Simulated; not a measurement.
Results of a calculation; reference values are marked as such.
Spin polarisation of the 6p4 shell in Fr3+. Start: [Hg] 6p(up 2, down 2); electrons of 6p are moved from spin down to spin up, other shells keep equal spins. Code: a radial shooting solver on a logarithmic mesh with Libxc functionals. Model: non-relativistic Kohn-Sham, SCAN, spin-polarised, spherical densities, point nucleus; meta-GGA in the generalised Kohn-Sham scheme.

| moment (Bohr magnetons) | E - E(0) (eV) | e(6p up) (eV) | e(6p down) (eV) | 6s down minus up (eV) | 5d down minus up (eV) |
|---|---|---|---|---|---|
| 0 | 0.000 | -36.521 | -36.521 | 0.000 | 0.000 |
| 0.5 | -0.067 | -36.779 | -36.244 | 0.563 | 0.064 |
| 1.5 | -0.597 | -37.227 | -35.654 | 1.623 | 0.199 |
| 2 | -1.055 | -37.425 | -35.330 | 2.155 | 0.269 |

At moment 2 the spin-polarisation energy is -1.055 eV and the 6p exchange splitting 2.096 eV, that is 1.048 eV per Bohr magneton; E = -I m^2/4 would give I = 1.055 eV.

Cost: 4 timed runs behind this took 0.34 to 0.47 s of wall time each, on one thread (processor not recorded).
